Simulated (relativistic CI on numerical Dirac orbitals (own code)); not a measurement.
# What each ingredient does to the levels of Fm XXII

Base calculation: Dirac-Coulomb-Breit CI, orbitals from a KLI potential per configuration, model QED, unscaled Slater integrals.

Configuration list (outside the closed core [Xe] 4f14): 5d10 6s, 5d10 5f, 5d10 6p, 5d10 6d, 5d9 6s 5f, 5d10 6f, 5d9 6s2, 5d10 6g, 5d10 5g, 5d9 6s 5g, 5d10 7s. Double excitations out of closed p, d and f shells are left out; levels of such configurations are missing from the list, as are those of other unlisted configurations, and high levels can miss mixing partners.

Variants: (1) valence Slater integrals scaled by 0.9; (2) QED terms removed; (3) one mean potential for all configurations. Shifts of the energy above 5d10 6s 2S_1/2, in cm⁻¹, for the lowest level and the first level of each name with at least 55 % of one term (blank where a level changes its place among those of its configuration and J or its character, or is not in the variant):

| Level | Base | Δ(1) | Δ(2) | Δ(3) |
| --- | --- | --- | --- | --- |
| 5d10 6s 2S_1/2 | 0 | 0 | 0 | 0 |
| 5d10 5f 2F°_5/2 | 115640 | +29 | +3464 | +1675 |
| 5d10 5f 2F°_7/2 | 142175 | +33 | +3364 | +1594 |
| 5d10 6p 2P°_1/2 | 270433 | +1314 | +2565 | -122 |
| 5d10 6p 2P°_3/2 | 551769 | +1210 | +2539 | +187 |
| 5d10 6d 2D_3/2 | 972517 | +111 | +3174 | +297 |
| 5d10 6d 2D_5/2 | 1020406 | +199 | +3002 | +388 |
| 5d9 6s2 2D_5/2 | 1089053 | -58 | -3343 | +441 |
| 5d9 6s 5f 4P°_1/2 | 1129934 | +5805 | +121 | -811 |
| 5d9 6s 5f 4P°_3/2 | 1143196 | +4932 | +106 | -812 |
| 5d9 6s 5f 2P°_1/2 | 1156412 | +3228 | +118 | -803 |
| 5d9 6s 5f 4H°_11/2 | 1168228 | +2097 | +115 | -868 |
| 5d9 6s 5f 4H°_13/2 | 1180624 | +3217 | +22 | -778 |
| 5d9 6s 5f 2H°_11/2 | 1198917 | +1245 | +28 | -761 |

At this charge transitions that keep the count of f electrons are usually good to a few per cent. Levels that differ in their count of f electrons can be misplaced by several ten thousand cm⁻¹, since the correlation energy of f electrons is missing or only estimated; rates across such gaps can be off by orders of magnitude.

Ionisation energy from one configuration of each of the two ions, the ground ones as tabulated or assumed: base 453.119 eV; QED terms removed 453.498 eV. The NIST ASD value (theoretical) is 453 ± 4 eV.

LS names give the leading component of a level, which can be under half, so a name can repeat, a term be missing and a line seem to break the LS rules.

Run times: 4 timed runs behind this needed 0.36 to 1.1 s of wall time each, on one thread of Intel Xeon Platinum 8375C (Ice Lake). The hosts were shared with other jobs, which can slow a run.
